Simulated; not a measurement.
Gas-phase electronic energies from the program, PBE0-D4/def2-TZVP geometries. CBS: MP2 limit from def2 TZ/QZ plus the TZ coupled-cluster correction, frozen cores. This one scheme is used for every species. Functionals use def2-TZVPP. B3LYP here is the variant with VWN-RPA as its local correlation; programs differ in this. For As outer-core shells are correlated without core-valence functions, which leaves a few kJ/mol of doubt a bond. Scalar relativity is left out up to krypton. Each species was taken in one conformer, which may not be the lowest.

Reaction (ligand exchange at the As–C bond): `[SiH3]CC[AsH2]` + CH₃OH → `CO[AsH2]` + `CC[SiH3]`

```tsv
level	ΔE (kcal/mol)	difference from CCSD(T)/CBS
PBE0-D4	-1.4	-0.3
B2PLYP	-3.6	-2.5
PBE	-2.8	-1.7
r2SCAN	-3.0	-1.9
PBE0	-1.9	-0.8
B3LYP	-4.5	-3.4
SCS-MP2/def2-TZVPP	-2.3	-1.2
MP2/def2-QZVPP	-0.7	0.4
HF/CBS(def2)	-5.1	-4.0
CCSD/CBS(def2)	-1.2	-0.1
CCSD(T)/CBS	-1.1	0
```

Largest T1 diagnostic among the species: 0.012.

In def2-TZVPP, CCSD(T) changes the Hartree–Fock value by +3.2 kcal/mol (the triples alone add +0.1 kcal/mol) and MP2 changes it by +3.9 kcal/mol. From PBE to PBE0 (25 % exact exchange), in def2-TZVPP and without D4, ΔE moves by +1.0 kcal/mol. The D4 term adds +0.9 kcal/mol with B3LYP and +0.5 kcal/mol with PBE0; it sums over pairs of atoms, weighted by their polarisabilities, and B3LYP, whose exchange is more repulsive, gets the larger term.

CCSD(T)/CBS has its own doubt, a few kJ/mol and more with outer-core shells, so smaller differences from it don't rank the levels.

Wall times of runs on species here (6 to 13 atoms): PBE0-D4/def2-TZVPP single point (4 runs), 1.2 to 4.2 s each on 2 to 4 threads; MP2/def2-QZVPP single point (3 runs), 16 to 37 s each on 2 to 4 threads; CCSD(T)/def2-TZVPP single point (4 runs), 6.5 s to 5.3 min each on 2 to 4 threads; CCSD(T)/def2-QZVPP single point, 87 s on 2 threads. The processor was Arm Neoverse V1 (where recorded). Some hosts were shared, so the times are rough. The program was a development build.
